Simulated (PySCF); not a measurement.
C4H4N, doublet, at a GFN2-xTB geometry; MN15/def2-SV(P) (PySCF).

This input is right and runs as meant.

Input for PySCF:
```python
from pyscf import gto, scf, dft

mol = gto.M(
    atom='''
H    -0.003065    0.077358    2.151395
N    -0.001736    0.064789    1.145774
C    -0.005442    1.142965    0.340320
C     0.004160   -1.051983    0.356335
C    -0.002191    0.778838   -0.965071
C     0.004021   -0.643085   -0.948739
H     0.007941   -2.036838    0.779934
H    -0.003873    1.411739   -1.827310
H     0.007859   -1.266196   -1.821507
''',
    basis='def2-sv(p)',
    charge=0,
    spin=1,
    verbose=4,
)

mf = dft.UKS(mol)
mf.xc = 'mn15'
mf.kernel()
```

It converges to -209.02626 Eh.

Edit:
```diff
 mf.xc = 'mn15'
-mf.kernel()
+mf.kernel
+print('E =', mf.e_tot)
```

Problem. What happens when this is run?

Solution. mf.kernel was named but not called. No SCF is run; the script ends without an error and prints an energy of 0.

Edit:
```diff
     atom='''
-H    -0.003065    0.077358    2.151395
-N    -0.001736    0.064789    1.145774
-C    -0.005442    1.142965    0.340320
-C     0.004160   -1.051983    0.356335
-C    -0.002191    0.778838   -0.965071
-C     0.004021   -0.643085   -0.948739
-H     0.007941   -2.036838    0.779934
-H    -0.003873    1.411739   -1.827310
-H     0.007859   -1.266196   -1.821507
+H    -0.00306512    0.07735829    2.15139521
+N    -0.00173582    0.06478905    1.14577413
+C    -0.00544177    1.14296516    0.34032033
+C     0.00416020   -1.05198339    0.35633521
+C    -0.00219146    0.77883833   -0.96507126
+C     0.00402130   -0.64308464   -0.94873942
+H     0.00794089   -2.03683772    0.77993376
+H    -0,00387345    1.41173950   -1.82730995
+H     0.00785878   -1.26619621   -1.82150703
 ''',
```

Problem. What happens when this is run?

Solution. A coordinate of atom 8 has a decimal comma. The run ends without an error, but with the wrong result: -208.81342 Eh against -209.02626 Eh for the correct input (133.6 kcal/mol). Signs: nuclear repulsion 145.19 Eh in place of 153.58 Eh; <S^2> 0.75 in place of 0.76.

Edit:
```diff
 mf = dft.UKS(mol)
-mf.xc = 'mn15'
+mf.XC = 'mn15'
 mf.kernel()
```

Problem. Predict the outcome of the edited job.

Solution. The functional was set on a name that is no attribute, so the default LDA ran. The run ends without an error, but with the wrong result: -207.44823 Eh against -209.02626 Eh for the correct input (990.2 kcal/mol). Signs: functional in use LDA,VWN in place of mn15.

Edit:
```diff
 mf.xc = 'mn15'
+mf.max_cycle = 4
 mf.kernel()
```

Problem. Predict the outcome of the edited job.

Solution. max_cycle is too small for the SCF. The run doesn't converge: `SCF not converged.`.

Edit:
```diff
 ''',
-    basis='def2-sv(p)',
+    basis='def2-svp)',
     charge=0,
```

Problem. What does the program do after this edit?

Solution. The basis name is misspelt as def2-svp). The program stops before any SCF cycle: `pyscf.lib.exceptions.BasisNotFoundError: def2-svp)`.
